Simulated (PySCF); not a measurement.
PySCF input (M06-2X/def2-TZVPD):

```python
from pyscf import gto, scf, dft

mol = gto.M(
    atom='''
    Pb   -0.00000000    0.00000000   -0.00000000
    H     1.02232937    1.02969445    0.99620867
    H     1.00998283   -1.02860803   -1.00983163
    H    -1.02359071    1.00249564   -1.02231319
    H    -1.00872149   -1.00358207    1.03593616
    ''',
    basis='def2-tzvpd',
    ecp='def2-tzvp',
    charge=1,
    spin=1,
    verbose=4,
)

mf = dft.UKS(mol, xc='m062x').density_fit(auxbasis='def2-universal-jkfit')
mf.grids.level = 4
mf.conv_tol = 1e-9
mf.max_cycle = 100
mf.max_memory = 1500
mf.kernel()
if not mf.converged:
    mf = mf.newton()
    mf.kernel(mf.make_rdm1())
for _ in range(2):
    mo, _, stable, _ = mf.stability(return_status=True)
    if stable:
        break
    mf.kernel(mf.make_rdm1(mo, mf.mo_occ))
mf.analyze()
```

Output:

```
ECP def2-tzvp not found for  H
PySCF version 2.14.0

[INPUT] verbose = 4
[INPUT] num. atoms = 5
[INPUT] num. electrons = 25
[INPUT] charge = 1
[INPUT] spin (= nelec alpha-beta = 2S) = 1
[INPUT] symmetry False subgroup None
[INPUT] Mole.unit = angstrom
[INPUT] Symbol           X                Y                Z      unit          X                Y                Z       unit  Magmom
[INPUT]  1 Pb     0.000000000000   0.000000000000   0.000000000000 AA    0.000000000000   0.000000000000   0.000000000000 Bohr   0.0
[INPUT]  2 H      1.022329370000   1.029694450000   0.996208670000 AA    1.931922518399   1.945840502485   1.882561549217 Bohr   0.0
[INPUT]  3 H      1.009982830000  -1.028608030000  -1.009831630000 AA    1.908590939213  -1.943787466228  -1.908305212623 Bohr   0.0
[INPUT]  4 H     -1.023590710000   1.002495640000  -1.022313190000 AA   -1.934306105549   1.894442200671  -1.931891942630 Bohr   0.0
[INPUT]  5 H     -1.008721490000  -1.003582070000   1.035936160000 AA   -1.906207352063  -1.896495255824   1.957635624934 Bohr   0.0

nuclear repulsion = 27.562433040951
number of shells = 38
number of NR pGTOs = 141
number of NR cGTOs = 92
basis = def2-tzvpd
ecp = def2-tzvp

******** <class 'pyscf.df.df_jk.DFUKS'> ********
method = DFUKS
initial guess = minao
damping factor = 0
level_shift factor = 0
DIIS = <class 'pyscf.scf.diis.CDIIS'>
diis_start_cycle = 1
diis_space = 8
diis_damp = 0
SCF conv_tol = 1e-09
SCF conv_tol_grad = None
SCF max_cycles = 100
direct_scf = False
number electrons alpha = 13  beta = 12
XC library pyscf.dft.libxc version 7.1.2
    S. Lehtola, C. Steigemann, M. J. T. Oliveira, and M. A. L. Marques,  SoftwareX 7, 1–5 (2018)
XC functionals = m062x
    Y. Zhao and D. G. Truhlar,  Theor. Chem. Acc. 120, 215 (2008)
    Y. Zhao and D. G. Truhlar,  Theor. Chem. Acc. 120, 215 (2008)
radial grids:
    Treutler-Ahlrichs [JCP 102, 346 (1995); DOI:10.1063/1.469408] (M4) radial grids

becke partition: Becke, JCP 88, 2547 (1988); DOI:10.1063/1.454033
pruning grids: <function nwchem_prune>
grids dens level: 4
symmetrized grids: False
atomic radii adjust function: <function treutler_atomic_radii_adjust>
small_rho_cutoff = 0
Set gradient conv threshold to 3.16228e-05
tot grids = 96176
******** <class 'pyscf.df.df.DF'> ********
auxbasis = def2-universal-jkfit
init E= -162.601480419566
  alpha nocc = 13  HOMO = -0.787184203581228  LUMO = -0.439070528622015

WARN: beta  nocc = 12  HOMO -0.787184337629059 >= LUMO -0.787184203581228
[...]
  beta  nocc = 12  HOMO = -0.588579122547946  LUMO = -0.457328652662122
  HOMO = -0.583840388056  LUMO = -0.457328652662  gap/eV = 3.44256
Extra cycle  E= -194.635217079019  delta_E= -3.87e-12  |g|= 8.72e-07  |ddm|= 3.9e-06
converged SCF energy = -194.635217079019  <S^2> = 0.79555123  2S+1 = 2.045044
uhf_internal: lowest eigs of H = [0.00668946 0.01747167 0.31632235]
<class 'pyscf.df.df_jk.DFUKS'> wavefunction is stable in the internal stability analysis
**** SCF Summaries ****
Total Energy =                        -194.635217079019299
Nuclear Repulsion Energy =              27.562433040951007
One-electron Energy =                 -386.001250071652066
Two-electron Energy =                  163.803599951681747
Two-electron Coulomb Energy =          180.818961293165245
DFT Exchange-Correlation Energy =      -17.015361341483498
HOMO-LUMO gap [eV] =                     3.442559667853269
**** MO energy ****
                             alpha | beta                alpha | beta
MO #1   energy= -5.97850964402527  | -5.97662850328891  occ= 1 | 1
MO #2   energy= -3.78403551154903  | -3.77978097754806  occ= 1 | 1
MO #3   energy= -3.77399297459865  | -3.77230331093404  occ= 1 | 1
MO #4   energy= -3.76999497967068  | -3.76920252934433  occ= 1 | 1
MO #5   energy= -1.23710932114946  | -1.22755911822369  occ= 1 | 1
MO #6   energy= -1.23474982778155  | -1.2268170534309   occ= 1 | 1
MO #7   energy= -1.2195789445398   | -1.22029892992709  occ= 1 | 1
MO #8   energy= -1.2180448836008   | -1.21453259699513  occ= 1 | 1
MO #9   energy= -1.21089250544688  | -1.21147962797402  occ= 1 | 1
MO #10  energy= -0.900478552043871 | -0.865003310570862 occ= 1 | 1
MO #11  energy= -0.683357207673316 | -0.590380898301659 occ= 1 | 1
MO #12  energy= -0.630131703481561 | -0.588579122547946 occ= 1 | 1
MO #13  energy= -0.583840388055646 | -0.457328652662122 occ= 1 | 0
MO #14  energy= -0.225236864929863 | -0.211151413408465 occ= 0 | 0
MO #15  energy= -0.170242860687607 | -0.162861540428487 occ= 0 | 0
MO #16  energy= -0.15957517543945  | -0.160043907945439 occ= 0 | 0
MO #17  energy= -0.154191539683203 | -0.159071167488493 occ= 0 | 0
MO #18  energy= -0.108642870614441 | -0.105496627026127 occ= 0 | 0
MO #19  energy= -0.0962332978170865 | -0.105048833169626 occ= 0 | 0
MO #20  energy= -0.0960113054312102 | -0.0966565202347266 occ= 0 | 0
MO #21  energy= -0.088410367086782 | -0.0925988137705051 occ= 0 | 0
MO #22  energy= -0.0788687487501688 | -0.0795035100686125 occ= 0 | 0
MO #23  energy= -0.0741519274711308 | -0.0753576643856749 occ= 0 | 0
MO #24  energy= -0.0284224045527741 | -0.0231571030553665 occ= 0 | 0
MO #25  energy= -0.0240878938665045 | -0.0186489727757442 occ= 0 | 0
MO #26  energy= -0.020882878247361 | -0.0175757747869579 occ= 0 | 0
MO #27  energy= 0.038605978583906  | 0.0126435463955969 occ= 0 | 0
MO #28  energy= 0.0391756635140724 | 0.0290628950613083 occ= 0 | 0
MO #29  energy= 0.0504311612354968 | 0.0430768695421417 occ= 0 | 0
MO #30  energy= 0.051758361569352  | 0.0434254843252841 occ= 0 | 0
MO #31  energy= 0.0526832710157434 | 0.0551838126141799 occ= 0 | 0
MO #32  energy= 0.0892582785503713 | 0.0736302849886901 occ= 0 | 0
MO #33  energy= 0.116454725748453  | 0.0958145930541781 occ= 0 | 0
MO #34  energy= 0.117301874110247  | 0.10808339764501   occ= 0 | 0
MO #35  energy= 0.121827939405987  | 0.114921828661931  occ= 0 | 0
MO #36  energy= 0.14142636396985   | 0.131325400729079  occ= 0 | 0
MO #37  energy= 0.142578198169292  | 0.13727778245213   occ= 0 | 0
MO #38  energy= 0.145901371413732  | 0.137425885605503  occ= 0 | 0
MO #39  energy= 0.149729452888775  | 0.142248179183698  occ= 0 | 0
MO #40  energy= 0.22175807865159   | 0.201806222363326  occ= 0 | 0
MO #41  energy= 0.223988091085241  | 0.215370605315408  occ= 0 | 0
MO #42  energy= 0.224137686802538  | 0.225501419386454  occ= 0 | 0
MO #43  energy= 0.273816395466549  | 0.259694224275012  occ= 0 | 0
MO #44  energy= 0.276766886427564  | 0.261421642527849  occ= 0 | 0
MO #45  energy= 0.284601464065785  | 0.282346961747689  occ= 0 | 0
MO #46  energy= 0.304169975948541  | 0.291214947481296  occ= 0 | 0
MO #47  energy= 0.310948906947824  | 0.309494466780629  occ= 0 | 0
MO #48  energy= 0.469117538299725  | 0.457772833431883  occ= 0 | 0
MO #49  energy= 0.476209400042431  | 0.483257658839188  occ= 0 | 0
MO #50  energy= 0.487876539069966  | 0.491878157243102  occ= 0 | 0
MO #51  energy= 0.497024656863263  | 0.497669316998906  occ= 0 | 0
MO #52  energy= 0.618652756237034  | 0.620299405503077  occ= 0 | 0
MO #53  energy= 0.624031789290421  | 0.625287077214242  occ= 0 | 0
MO #54  energy= 0.630778390028823  | 0.626371422950231  occ= 0 | 0
MO #55  energy= 0.712137115306327  | 0.710112713174957  occ= 0 | 0
MO #56  energy= 0.769166902735721  | 0.763605341212403  occ= 0 | 0
MO #57  energy= 0.777971675657696  | 0.779040758183688  occ= 0 | 0
MO #58  energy= 0.781509947928119  | 0.780153808292099  occ= 0 | 0
MO #59  energy= 0.901935885665148  | 0.900117220649569  occ= 0 | 0
MO #60  energy= 0.910056646289284  | 0.900715158087821  occ= 0 | 0
MO #61  energy= 0.918522032327333  | 0.911039212908111  occ= 0 | 0
MO #62  energy= 0.91981140968598   | 0.916137776481301  occ= 0 | 0
MO #63  energy= 0.920509268863627  | 0.918368020508209  occ= 0 | 0
MO #64  energy= 1.38953438365621   | 1.3737500026765    occ= 0 | 0
MO #65  energy= 1.39523444453157   | 1.380049401562     occ= 0 | 0
MO #66  energy= 1.40567457768269   | 1.39180149820125   occ= 0 | 0
MO #67  energy= 1.43961052710072   | 1.42157031934546   occ= 0 | 0
MO #68  energy= 1.47622616256637   | 1.47335468960484   occ= 0 | 0
MO #69  energy= 1.48296724300684   | 1.48063286285001   occ= 0 | 0
MO #70  energy= 1.50465297953314   | 1.5042195318602    occ= 0 | 0
MO #71  energy= 1.50476559487135   | 1.5072389087626    occ= 0 | 0
MO #72  energy= 1.84291140990107   | 1.87453814357803   occ= 0 | 0
MO #73  energy= 1.88212046549547   | 1.91363165850404   occ= 0 | 0
MO #74  energy= 1.91817127948114   | 1.93080823079098   occ= 0 | 0
MO #75  energy= 1.93804423219101   | 1.94190078262902   occ= 0 | 0
MO #76  energy= 1.95003280929462   | 1.94673080281129   occ= 0 | 0
MO #77  energy= 2.01426763521942   | 2.00790333217461   occ= 0 | 0
MO #78  energy= 2.02490205050024   | 2.02363074682589   occ= 0 | 0
MO #79  energy= 2.03380926389586   | 2.03382531197011   occ= 0 | 0
MO #80  energy= 2.05502759006438   | 2.07148015275181   occ= 0 | 0
MO #81  energy= 2.06263104556766   | 2.07557631176299   occ= 0 | 0
MO #82  energy= 2.07536309521551   | 2.07791861170911   occ= 0 | 0
MO #83  energy= 2.37111557944158   | 2.40438432800145   occ= 0 | 0
MO #84  energy= 2.47311773346607   | 2.48166114301841   occ= 0 | 0
MO #85  energy= 2.53256857944069   | 2.52489364862594   occ= 0 | 0
MO #86  energy= 2.56814907165554   | 2.56151714066469   occ= 0 | 0
MO #87  energy= 3.14745609886304   | 3.14767010536908   occ= 0 | 0
MO #88  energy= 35.3365811789676   | 35.3356304169742   occ= 0 | 0
MO #89  energy= 35.6119409270221   | 35.6120383490693   occ= 0 | 0
MO #90  energy= 35.6156081443139   | 35.6146575405647   occ= 0 | 0
MO #91  energy= 35.616657399147    | 35.6163082882877   occ= 0 | 0
MO #92  energy= 124.341328753932   | 124.34025751456    occ= 0 | 0

To work with the spin densities directly, `use mulliken_meta_spin()` only printing them here.

 ** Mulliken spin pop alpha/beta on meta-lowdin orthogonal AOs **
 ** Mulliken Spin Density (per AO)  **
spin_pop of  0 Pb 5s       -0.00005
spin_pop of  0 Pb 6s       -0.03486
spin_pop of  0 Pb 7s        0.00030
spin_pop of  0 Pb 8s        0.00004
spin_pop of  0 Pb 9s       -0.00001
spin_pop of  0 Pb 10s       -0.00000
spin_pop of  0 Pb 11s       -0.00001
[...]
```

This state (charge 1, doublet) is run at the relaxed geometry of the species with charge 0 and multiplicity 1.
